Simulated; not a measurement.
A barrier at the coupled-cluster level

Start structure (GeH₂F₄, closed shell), relaxed at PBE0-D4/def2-TZVP:

```tsv
atom	x (Å)	y (Å)	z (Å)
Ge1	-0.6883	0.1983	0.4021
H2	0.2876	0.3919	1.5409
F3	-0.2648	-1.1189	-0.6310
F4	-0.8479	1.5453	-0.6282
F5	-2.2626	-0.1779	0.9434
H6	1.6025	-0.7354	-0.9970
F7	2.1735	-0.1032	-0.6302
```

The step: GeHF₃ ([F][GeH]([F])[F]) + HF → GeF₄ ([F][Ge]([F])([F])[F]) + H₂; bonds formed: Ge1–F7, H2–H6; bonds broken: Ge1–H2, H6–F7. Computed with an electronic-structure code (basis: def2-TZVPP and def2-QZVPP); correlated methods freeze the cores. Filled d shells of the heavier atoms are correlated. The def2 sets are not built for correlating such inner shells, so the correlated values are less sure here. Extrapolation: Hartree–Fock as exp(−7.88 √X), correlation as X^−2.97. Energies below are by CCSD(T) at an estimated basis limit (MP2 extrapolated from triple and quadruple zeta, plus CCSD(T) − MP2 in triple zeta).

(1) What are the electronic barrier and the energy of the step, from the start structure to the end structure? (An estimate is asked for; the value comes from the calculation.)

No T1 diagnostic of these runs exceeds 0.014.

## Answers

(1) By the calculation: Barrier 45.72 kcal/mol; step energy -0.86 kcal/mol (downhill); reverse barrier, their difference, 46.57 kcal/mol. Barrier and step energy count from the start structure, the reverse barrier from the end structure.

The saddle point: One imaginary mode of 1194i cm⁻¹.
```tsv
pair	start (Å)	saddle (Å)	end (Å)
Ge1–F7	3.06	1.92	1.69
H2–H6	3.07	0.98	0.75
Ge1–H2	1.51	1.76	3.84
H6–F7	0.93	1.23	3.02
```

Zero-point energy (harmonic, PBE0-D4): ZPE is 16.84 kcal/mol at the start and 14.82 kcal/mol at the saddle, so the barrier goes from 45.72 to 43.70 kcal/mol.

Labels in which every atom is bracketed show which atoms are joined, not bond orders.

For scale, one of the runs: CCSD(T)/def2-TZVPP, 200 basis functions, launched by `dft run in.yaml --threads 4 --pin off --events-out ev --progress --plain --max-ram 9574MiB`. Hardware: 4 CPU threads of an Arm Neoverse V2, shared host. Wall time 2 min; peak host memory 2.9 GiB.
